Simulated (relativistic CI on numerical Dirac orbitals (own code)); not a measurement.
# Np IV: computed level list

Calculated at this level of theory: Dirac-Coulomb-Breit CI, separate exchange-only KLI orbitals for each configuration, a model potential for QED, valence Slater integrals scaled by 0.85, P86 correlation energy added to each configuration (own radial code, finite nucleus).

Configurations in the expansion (outside the closed core [Rn]): 5f⁴, 5f³6d, 5f³7s, 5f³7p, 5f³5g, 5f³8s, 5f³8p, 5f²7s7p, 5f²7s², 5f6d7s², 5f7s²7p, 5f5g7s², 5f7s²8s, 5f7s²8p. Double excitations out of closed p, d and f shells are left out; levels of such configurations are missing from the list, as are those of other unlisted configurations, and high levels can miss mixing partners.

The lowest level is 5f⁴ ⁵I4, with 86 % of that term; Hund's rules for 5f⁴ give ⁵I with J = 4, in agreement.

```tsv
No.	Configuration	Term	J	E (eV)	%	jj configuration (%)
1	5f⁴	⁵I	4	0.0000	86	5f5/2^4 (53)
2	5f⁴	⁵I	5	0.4292	93	5f5/2^3 5f7/2 (75)
3	5f⁴	⁵I	6	0.8250	92	5f5/2^2 5f7/2^2 (63)
4	5f⁴	⁵I	7	1.1712	81	5f5/2^2 5f7/2^2 (48)
5	5f⁴	⁵F	2	1.3305	49	5f5/2^4 (66)
6	5f⁴	⁵F	1	1.4185	82	5f5/2^3 5f7/2 (87)
7	5f⁴	⁵I	8	1.4754	66	5f5/2^2 5f7/2^2 (41)
8	5f⁴	³G	4	1.5660	29	5f5/2^3 5f7/2 (49)
9	5f⁴	⁵F	3	1.6735	72	5f5/2^3 5f7/2 (78)
10	5f⁴	⁵S	2	1.8304	45	5f5/2^3 5f7/2 (50)
11	5f⁴	⁵G	2	1.8615	56	5f5/2^3 5f7/2 (75)
12	5f⁴	³K	6	1.9066	88	5f5/2^2 5f7/2^2 (53)
13	5f⁴	⁵G	3	1.9368	54	5f5/2^3 5f7/2 (91)
14	5f⁴	³L	7	2.0600	49	5f5/2^3 5f7/2 (56)
15	5f⁴	⁵F	5	2.1037	39	5f5/2^2 5f7/2^2 (50)
16	5f⁴	⁵F	4	2.1361	69	5f5/2^2 5f7/2^2 (74)
17	5f⁴	³M	8	2.2477	34	5f5/2^3 5f7/2 (64)
18	5f⁴	⁵G	4	2.5145	68	5f5/2^2 5f7/2^2 (78)
19	5f⁴	³D	2	2.5525	32	5f5/2^2 5f7/2^2 (70)
20	5f⁴	⁵F	5	2.5658	47	5f5/2^2 5f7/2^2 (48)
21	5f⁴	³G	3	2.5709	54	5f5/2^2 5f7/2^2 (83)
22	5f⁴	³P	1	2.7517	56	5f5/2^2 5f7/2^2 (83)
23	5f⁴	¹D	2	2.8690	37	5f5/2^2 5f7/2^2 (57)
24	5f⁴	³L	8	2.9021	58	5f5/2^2 5f7/2^2 (89)
25	5f⁴	³K	7	2.9106	49	5f5/2 5f7/2^3 (61)
26	5f⁴	⁵G	5	2.9167	61	5f5/2^2 5f7/2^2 (59)
27	5f⁴	³P	0	2.9600	92	5f5/2^2 5f7/2^2 (75)
28	5f⁴	³M	9	2.9631	57	5f5/2^2 5f7/2^2 (96)
29	5f⁴	⁵G	6	2.9973	51	5f5/2^2 5f7/2^2 (57)
30	5f⁴	³D	3	2.9992	58	5f5/2^2 5f7/2^2 (78)
31	5f⁴	³I	5	3.0298	58	5f5/2^3 5f7/2 (55)
32	5f⁴	³F	4	3.0327	57	5f5/2^2 5f7/2^2 (73)
33	5f⁴	³K	8	3.0635	38	5f5/2^2 5f7/2^2 (53)
34	5f⁴	⁵D	0	3.1767	74	5f5/2^2 5f7/2^2 (58)
35	5f⁴	³H	6	3.2270	35	5f5/2^2 5f7/2^2 (56)
36	5f⁴	³F	2	3.2491	59	5f5/2^2 5f7/2^2 (85)
37	5f⁴	³G	4	3.2925	61	5f5/2 5f7/2^3 (71)
38	5f⁴	⁵D	1	3.3392	82	5f5/2^3 5f7/2 (74)
39	5f⁴	³H	6	3.4822	39	5f5/2^2 5f7/2^2 (43)
40	5f⁴	³I	7	3.4851	74	5f5/2^2 5f7/2^2 (69)
41	5f³(4I°)6d	⁵L°	6	3.5304	76	5f5/2^3 6d3/2 (81)
42	5f⁴	⁵D	2	3.5537	63	5f5/2^2 5f7/2^2 (49)
43	5f⁴	³M	10	3.5650	90	5f5/2^2 5f7/2^2 (60)
44	5f⁴	³F	4	3.6021	32	5f5/2^3 5f7/2 (75)
45	5f⁴	³D	1	3.6353	50	5f5/2 5f7/2^3 (91)
```

Energies count from the lowest computed level; ° marks odd parity. Percentages are summed over parent terms; the parents shown are those of the largest component, closed shells are left out there. Filled j subshells are mostly left out of the jj labels.

The mean weight of the leading LS term, summed over parents, in these 45 levels is 60 %, and that of the leading jj configuration (from the same eigenvectors) 67 %.

For a near-neutral ion this model can misplace configurations by up to about 10,000 cm⁻¹ (more where the count of f electrons changes) and terms by 10 to 25 % of their spread. Rates follow the energies as ν³ (E1, M1) or ν⁵ (E2), so they and the lifetimes can be off by large factors. The fine structure of a lone outer electron comes out too small, for d and f at times inverted, and misplaced configurations move strength between like terms.

LS names give the leading component of a level, which can be under half, so a name can repeat, a term be missing and a line seem to break the LS rules.

Timing: the calculation behind this took 2.8 s of wall time on one thread of Arm Neoverse V1. The host was shared with other jobs, which can slow a run.
